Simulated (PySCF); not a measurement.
PySCF input:

```python
from pyscf import gto, scf, dft

mol = gto.M(
    atom='''
    Al   -0.00000000   -0.00000000   -1.32719352
    Cl    0.00000000    0.00000000    1.01491269
    ''',
    basis='def2-tzvpd',
    charge=-1,
    spin=1,
    symmetry='C2v',
    verbose=4,
)

mf = scf.UHF(mol).density_fit(auxbasis='def2-universal-jkfit')
mf.conv_tol = 1e-9
mf.max_cycle = 100
mf.max_memory = 1500
mf.kernel()
if not mf.converged:
    mf = mf.newton()
    mf.kernel(mf.make_rdm1())
mf.analyze()
```

Problem. Predict the final energy.

Solution. -701.48817 Eh (HF/def2-TZVPD).
